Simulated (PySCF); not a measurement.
**Ionisation energy of Sg⁷⁵⁺ by level of theory**

Sg⁷⁵⁺ [Ar] 3d10 4s2 4p1 (2P) → Sg⁷⁶⁺ [Ar] 3d10 4s2 (1S), as a difference of total energies. All numbers are calculated (PySCF 2.14, the spin-free X2C one-electron Hamiltonian (Gaussian nucleus), in an even-tempered Gaussian basis (17 s from 14 bohr⁻², ratio 2.5; 14 p from 18 bohr⁻², ratio 2.5; 7 d from 32 bohr⁻², ratio 2.5; 4 f from 83 bohr⁻², ratio 2.7; 4 g from 120 bohr⁻², ratio 2.7)). Correlated levels: outer shells: [Ne] frozen; virtual orbitals above 40 to 60 times the deepest correlated orbital energy dropped. The calculations carry no spin-orbit coupling.

```
                method  ionisation energy (eV)
                   UHF                  6056.9
                   LDA                  6060.5
                   PBE                  6060.1
                  PBE0                  6059.6
                r2SCAN                  6059.2
                 TPSSh                  6059.1
                revPBE                  6059.5
    MP2 (outer shells)                  6058.1
SCS-MP2 (outer shells)                  6058.0
```

A first-order spin-orbit estimate (lowest level to lowest level, LS coupling) adds 387.0 eV.

Breit and QED terms and the two-electron picture change are absent.

First order in ζ underestimates the shift of j = l − 1/2 levels at high Z.

For comparison: 6570 ± 100 eV (theoretical estimate listed by NIST; NIST Atomic Spectra Database, ionization energies).
